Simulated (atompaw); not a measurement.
## Pseudopotential generation for aluminium (Al): PAW (atompaw), PBE, scalar-relativistic.

atompaw 4.2.0.5 input, output lines left out:

```
Al 13
GGA-PBE scalarrelativistic loggrid 1500 logderivrange -4 5 226
3 3 0 0 0 0
3 0 1
3 1 0
0 0 0
c
c
v
c
v
1
2.10 1.65 2.05 1.50
y
-0.7
n
y
1.5
n
bloechl sinc
2 0 troulliermartins
```

All-electron outer shells of the reference configuration (PBE, scalar-relativistic, ld1.x):

| shell | level (eV) | outermost node (bohr) | outermost maximum (bohr) |
| --- | --- | --- | --- |
| 3s | -23.75 | 0.79 | 1.91 |
| 3p | -17.20 | 0.80 | 2.19 |

Question: Does the generator finish with these settings?

Answer: No. atompaw 4.2.0.5 stopped with "atompaw: terminating projector 1000": the iteration for the Blöchl projector did not settle.

The atompaw run behind this lasted 1.3 s of wall time on one thread (processor not recorded).
